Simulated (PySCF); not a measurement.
SiGeH6SO6

SiGeH6SO6 is a molecule drawn as a unit of a network glass or zeolite (built as: Ge Si, OH ends, S bridges), neutral, singlet. The structure, one conformer, was relaxed in the gas phase by PBE0-D3(BJ)/def2-SVP. No frequency run checks that it is a minimum.

SMILES: O[Si](O)(O)[S][Ge]([OH])([OH])[OH]

```xyz
15

O    -3.066    1.303   -0.026
Si   -1.712    0.388    0.042
O    -1.387    0.030    1.603
O    -1.904   -0.901   -0.956
S    -0.044    1.602   -0.721
Ge    1.419    0.094   -0.175
O     1.439   -0.269    1.567
O     0.861   -1.448   -0.866
O     3.082    0.481   -0.583
H    -3.634    1.116   -0.779
H    -0.456   -0.084    1.858
H    -1.066   -1.362   -1.137
H     2.029    0.311    2.066
H     1.256   -2.209   -0.421
H     3.173    0.905   -1.445
```
Atoms count from 1 in this order.

Shieldings: GIAO PBE0/pcSseg-1. Shifts are against computed references at the same level: H TMS (σ 31.27 ppm), Si TMS (σ 352.0 ppm). Core levels by delta-SCF with SCAN, pcX-2 on the ionised atom and pcseg-1 elsewhere, spin-free X2C (2p3/2 is the spin-free 2p value less a third of a first-order spin-orbit splitting); from the vacuum level, for chosen atoms.

(1) Give the NMR and core-level values of the distinct atoms.

(2) By CAM-B3LYP/def2-SVPD (TDDFT singlets, Tamm-Dancoff triplets, ionisation by delta-SCF), where does absorption start, and what does vertical ionisation take?

Answers

(1) 
```
atoms    bonded to  σ (ppm)  δ (ppm)  core level (eV)
   O1   1 Si + 1 H    279.5        -        1s 538.92
  Si2    3 O + 1 S    394.5    -42.5                -
   O3   1 Si + 1 H    231.7        -                -
   O4   1 Si + 1 H    233.7        -                -
   S5  1 Ge + 1 Si    669.2        -     2p3/2 169.10
  Ge6    3 O + 1 S   1265.8        -                -
   O7   1 Ge + 1 H    265.6        -        1s 539.01
   O8   1 Ge + 1 H    255.8        -        1s 538.95
   O9   1 Ge + 1 H    261.2        -        1s 538.91
  H10          1 O    29.10     2.16                -
  H11          1 O    25.96     5.31                -
  H12          1 O    26.38     4.89                -
  H13          1 O    29.42     1.84                -
  H14          1 O    29.29     1.98                -
  H15          1 O    29.34     1.93                -
```

Values are those of this one static structure; atoms that internal rotation interchanges would show their mean in an NMR spectrum.

(2) The lowest singlet lies at 5.81 eV (f 0.019), the strongest of the first 6 at 7.49 eV (f 0.068), the lowest triplet at 5.37 eV; vertical ionisation takes 10.05 eV.

Shieldings and excitations lack spin-orbit coupling, which matters at and next to atoms heavier than Zn.

Cost: 3 timed runs behind this (inputs of 15 atoms) needed 62 s to 6.8 min of wall time each, on one thread of Arm Neoverse V1. Of these: PBE0/pcSseg-1 NMR shielding, 62 s; TDDFT CAM-B3LYP/def2-SVPD, 6.8 min. The times give a sense of scale, and aren't a controlled comparison. The hosts were shared with other jobs, which can slow a run.
